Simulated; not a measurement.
CH6BClSi can be A, `B[SiH](C)Cl`, or B, `B[SiH2]CCl`.

Gas-phase electronic energies from the program, PBE0-D4/def2-TZVP geometries. CBS: MP2 limit from def2 TZ/QZ plus the TZ coupled-cluster correction, frozen cores. DFT in def2-TZVPP. B3LYP here is the variant with VWN-RPA as its local correlation; programs differ in this. One conformer a species, not always the lowest. Close contacts that the SMILES don't draw, and that count in the energies: Cl···B 2.22 Å in `B[SiH2]CCl`.

Question: Which is lower in electronic energy at CCSD(T)/CBS, and by how much? (Estimate.)

Answer: The calculation gave: A, by 174.8 kJ/mol.

Question: Give E(B) − E(A) in kJ/mol with CCSD/def2-TZVPP, B3LYP, CCSD(T)/def2-SVP, HF/def2-TZVPP, LDA (SPW92), PBE0-D4, BLYP-D4. (Best estimate.)

Answer: The calculation gave: CCSD/def2-TZVPP 180.2, B3LYP 179.3, CCSD(T)/def2-SVP 170.0, HF/def2-TZVPP 213.5, LDA (SPW92) 140.2, PBE0-D4 165.9, BLYP-D4 168.3. None reverses the order clearly.

Question: Does the order hold for the free energy at 298.15 K (harmonic terms from PBE0-D4)? (An estimate is asked.)

Answer: the program gave: Yes: G(B) − G(A) = +175.8 kJ/mol, for one conformer each. Modes under 60 cm⁻¹, often nearly free rotors, make the harmonic entropy too high.

Largest T1 diagnostic: 0.011.

Leaving LDA and LC-ωPBE aside and taking each functional with its dispersion term where it has one, the values, not all of them listed here, spread over 32.2 kJ/mol, from revPBE-D4 to BHLYP-D4. LDA lies −17.8 kJ/mol from PBE without D4. In def2-TZVPP, CCSD(T) changes the Hartree–Fock value by −41.0 kJ/mol (the triples alone add −7.7 kJ/mol) and MP2 changes it by −37.7 kJ/mol.

Wall times of runs on species here (10 atoms): revPBE-D4/def2-TZVPP single point (2 runs), 2.9 s each; PBE-D4/def2-TZVPP single point (2 runs), 3.5 to 3.6 s each; LC-wPBE/def2-TZVPP single point (2 runs), 3.6 s each; PBE0-D4/def2-TZVPP single point (2 runs), 4.1 s each; PBE0-D4/def2-TZVP relaxation (2 runs), 49 to 86 s each; PBE0-D4/def2-TZVP vibrational analysis (2 runs), 2.7 to 2.9 min each. They ran on 2 threads of Arm Neoverse V2. The hosts were shared, so the times are rough. The program was a development build.
